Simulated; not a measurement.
C₃H₃ClZn (`CC#[C][Zn][Cl]`) at its PBE0-D4/def2-TZVP geometry, where that method's forces vanish. Charge 0, multiplicity 1.

```json
{"atom": "C1", "x (Å)": "1.043", "y (Å)": "0.241", "z (Å)": "1.393"}
{"atom": "C2", "x (Å)": "0.183", "y (Å)": "0.042", "z (Å)": "0.245"}
{"atom": "C3", "x (Å)": "-0.536", "y (Å)": "-0.124", "z (Å)": "-0.717"}
{"atom": "Zn4", "x (Å)": "-1.634", "y (Å)": "-0.377", "z (Å)": "-2.184"}
{"atom": "Cl5", "x (Å)": "-2.876", "y (Å)": "-0.663", "z (Å)": "-3.842"}
{"atom": "H6", "x (Å)": "1.313", "y (Å)": "1.294", "z (Å)": "1.499"}
{"atom": "H7", "x (Å)": "0.543", "y (Å)": "-0.075", "z (Å)": "2.312"}
{"atom": "H8", "x (Å)": "1.965", "y (Å)": "-0.337", "z (Å)": "1.293"}
```

(1) For each bond, give half the difference of the two atoms' forces along it (eV/Å; positive pushes the atoms apart) under PBE-D4, r2SCAN-D4, B3LYP-D4, ωB97M-V in def2-TZVPP. (Best estimate.)

## Answers

(1) Computed: 
```
   bond  length (Å)  PBE-D4  r2SCAN-D4  B3LYP-D4  ωB97M-V
  C1–C2       1.448   -0.55      -0.22      0.18     0.56
  C1–H6       1.093    0.14       0.00     -0.05    -0.13
  C1–H7       1.093    0.14       0.00     -0.05    -0.14
  C1–H8       1.093    0.14       0.00     -0.05    -0.13
  C2–C3       1.212    1.06       0.53     -0.18    -0.56
 C3–Zn4       1.850   -0.66      -0.38      0.02     0.26
Zn4–Cl5       2.091    0.11      -0.02      0.16    -0.01
```

B3LYP here is the variant with VWN-RPA as its local correlation; programs differ in this.

Wall times of runs on this molecule (8 atoms): PBE-D4/def2-TZVPP single point, 2.4 s; PBE0-D4/def2-TZVPP single point, 3.2 s; B3LYP-D4/def2-TZVPP single point, 5.5 s; B97M-V/def2-TZVPP single point, 9 s; PBE0-D4/def2-TZVP relaxation, 24 s; PBE0-D4/def2-TZVP vibrational analysis, 1.9 min. They ran on 4 threads of Arm Neoverse V2. The hosts were shared with other jobs. The program was a development build.
